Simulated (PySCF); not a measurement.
**Telling isomers of C₄H₉NO₂Si apart by NMR**

Theoretical values (PySCF 2.14): σ from GIAO-PBE0/pcSseg-1, GFN2-xTB structure. Non-relativistic, averaged over atoms made equivalent by symmetry, fast rotation or ring inversion, gas phase, one computed conformer.

Referencing at the same level of theory: 1H (σref 31.72), 13C (σref 186.93) vs TMS. Where no couplings were computed, multiplicities follow the n + 1 count of equivalent neighbours, and m marks all less simple cases (inequivalent or close neighbours, rings, F or P nearby). Acid and N–H amide carbonyl carbons lie up to 10 ppm further downfield in solution (hydrogen bonding). Shifts are as computed. Against solution values, carbons near 30 ppm lie about +3 ppm off and those near 130 ppm about +5 ppm. Of 1309 compounds with measured shifts, 239 miss one by over three times the rms of a fit or turn the order of signals round; such compounds aren't used in these exercises. OH and NH positions are gas-phase values without hydrogen bonding to other molecules.

(1) Tabulate the signals of `C=C(O[SiH3])C(=O)NC`, `C/C(C=O)=N/CO[SiH3]`, `C[C@H]1O[SiH2]CNC1=O` and their relative energies.

(2) What is the quickest way to tell C=C(O[SiH3])C(=O)NC from C[C@H]1O[SiH2]CNC1=O?

(3) What is the quickest way to tell C=C(O[SiH3])C(=O)NC from C/C(C=O)=N/CO[SiH3]?

(4) What is the quickest way to tell C/C(C=O)=N/CO[SiH3] from C[C@H]1O[SiH2]CNC1=O?

Answers

(1) 
```json
{"SMILES": "C=C(O[SiH3])C(=O)NC", "carbon types": "2×C 1×CH2 1×CH3", "δC": "162.4, 158.5, 101.0, 26.2", "δH": "6.04 (br, 1H), 5.97 (br s, 1H), 4.98 (s, 3H), 4.64 (br s, 1H), 3.18 (d, 3H)", "E rel. (kcal/mol)": "17.4"}
{"SMILES": "C/C(C=O)=N/CO[SiH3]", "carbon types": "1×C 1×CH 1×CH2 1×CH3", "δC": "202.9, 171.4, 85.0, 23.2", "δH": "10.43 (s, 1H), 5.58 (s, 2H), 4.84 (s, 3H), 2.13 (s, 3H)", "E rel. (kcal/mol)": "43.7"}
{"SMILES": "C[C@H]1O[SiH2]CNC1=O", "carbon types": "1×C 1×CH 1×CH2 1×CH3", "δC": "174.5, 76.1, 28.6, 22.1", "δH": "5.13 (m, 1H), 4.93 (m, 1H), 4.68 (br, 1H), 4.63 (m, 1H), 3.24 (m, 1H), 2.87 (m, 1H), 1.47 (d, 3H)", "E rel. (kcal/mol)": "0.0"}
```

Energies are electronic energies at PBE0/pcSseg-1 on these geometries, without zero-point or thermal terms, each for the one conformer computed, which needn't be the lowest.

(2) Both give the same number of carbon signals, but DEPT or the intensities differ. The first has a β carbon of a C=C–C=O unit (CH2) at 101.0 ppm, the second an sp3 CH bonded to O, α to a carbonyl at 76.1 ppm. Their most deshielded carbons lie at 162.4 and 174.5 ppm. In the proton spectra the most deshielded non-exchanging signals are 5.97 (br s, 1H) and 5.13 (m, 1H).

(3) Both give the same number of carbon signals, but DEPT or the intensities differ. The first has a β carbon of a C=C–C=O unit (CH2) at 101.0 ppm, the second an aldehyde carbonyl carbon (CH) at 202.9 ppm. Their most deshielded carbons lie at 162.4 and 202.9 ppm. In the proton spectra the most deshielded non-exchanging signals are 5.97 (br s, 1H) and 10.43 (s, 1H).

(4) Both give the same number of carbon signals, with the same numbers of each carbon type, so the positions decide. The first has an aldehyde carbonyl carbon (CH) at 202.9 ppm, the second an sp3 CH bonded to O, α to a carbonyl at 76.1 ppm. Their most deshielded carbons lie at 202.9 and 174.5 ppm. In the proton spectra the most deshielded non-exchanging signals are 10.43 (s, 1H) and 5.13 (m, 1H).

Timing: 3 timed runs behind this (PBE0/pcSseg-1 NMR shielding; inputs of 17 atoms) needed 33 to 56 s of wall time each, on one thread of Arm Neoverse N1 or Arm Neoverse V1. The hosts were shared with other jobs, which can slow a run.
